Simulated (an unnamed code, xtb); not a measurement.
# C2H4LiO2: which of two structures lies lower

We compare a, a doublet given by its coordinates, with b, a doublet given by its coordinates. Both are isolated molecules in the gas phase, relaxed with PBE0-D3(BJ)/pcseg-1.

a (Å):

```xyz
9

C     1.2914   -2.0608    0.1904
C     2.5468   -1.4118   -0.3030
Li    0.1428   -2.5781    2.0535
O     0.3746   -1.3615    0.7621
O     1.6077   -3.2300    1.0862
H     3.1999   -2.1154   -0.8329
H     3.1154   -0.9733    0.5382
H     2.2785   -0.6019   -0.9892
H     1.9626   -3.9571    0.5626
```

Close contacts (Å): C1–C2 1.50, C1–Li3 2.25, C1–O4 1.29, C1–O5 1.51, Li3–O4 1.79, Li3–O5 1.87, C2–H6 1.10, C2–H7 1.11, C2–H8 1.09, O5–H9 0.96.

b (Å):

```xyz
9

C     0.9074    0.6496    0.9403
C     0.3805    0.7048   -0.4315
Li   -1.1415   -0.3765    1.3432
O     0.5957   -0.3775    1.6892
O    -1.0994    0.5199   -0.3397
H     1.6822    1.3597    1.2545
H     0.5966    1.6595   -0.9262
H     0.7245   -0.1335   -1.0721
H    -1.4385    0.2727   -1.2133
```

Close contacts (Å): C1–C2 1.47, C1–O4 1.31, C2–O5 1.49, Li3–O4 1.77, Li3–O5 1.91, C1–H6 1.10, C2–H7 1.10, C2–H8 1.11, O5–H9 0.97.

Question: Which of the two would you expect CCSD(T)/def2-SVP + ΔMP2/def2-TZVPP electronic energies to favour?

Answer: Structure a; the calculation gives E(b) − E(a) = +7.5 kcal/mol.

The same difference at several levels:

| level | geometry | E(b) − E(a) (kcal/mol) | departure from the last row (kcal/mol) | job, with rough time for the two |
| --- | --- | --- | --- | --- |
| GFN2-xTB | GFN2-xTB | +15.6 | +8.1 | optimisation |
| HF/STO-3G | GFN2-xTB | +3.7 | −3.8 | single point, 0.78 s |
| r2SCAN-D4/def2-SVP | GFN2-xTB | +9.8 | +2.4 | single point, 6.2 s |
| PBE0-D3(BJ)/pcseg-1 | PBE0-D3(BJ)/pcseg-1 | +7.3 | −0.1 | optimisation, 72 s |
| HF/def2-SVP | PBE0-D3(BJ)/pcseg-1 | +10.7 | +3.3 | part of the CCSD(T) run |
| MP2/def2-SVP | PBE0-D3(BJ)/pcseg-1 | +9.8 | +2.4 | part of the CCSD(T) run |
| CCSD(T)/def2-SVP | PBE0-D3(BJ)/pcseg-1 | +9.1 | +1.6 | single point |
| CCSD(T)/def2-SVP + ΔMP2/def2-TZVPP | PBE0-D3(BJ)/pcseg-1 | +7.5 |  | single point, 50 s |

The levels shown agree on the order. The largest departure from CCSD(T)/def2-SVP + ΔMP2/def2-TZVPP is that of GFN2-xTB, 8.1 kcal/mol. The last row adds to CCSD(T) the change of the MP2 difference between the two basis sets, here −1.6 kcal/mol.

With harmonic frequencies from PBE0-D3(BJ)/pcseg-1 (ideal gas, rigid rotor, one conformer each, 298.15 K, 1 atm): the zero-point term adds 0.0 kcal/mol; ΔH is +7.4 and ΔG +7.6 kcal/mol.

Open shells are spin-unrestricted. The correlated steps freeze 4 core orbitals; the last core shell of Li is correlated, in a basis made for valence electrons. Codes used: unnamed code, xtb 6.7.1; the last row on 2 threads of Arm Neoverse V1 on a shared host.

Wall-clock times with 9 atoms in the input: unnamed code (12 runs), 0.34 s to 1.7 min each. They ran on 2 threads of Arm Neoverse V1. Each time covers all that its run computed. The machines were shared with other jobs. The unnamed code was a development build.
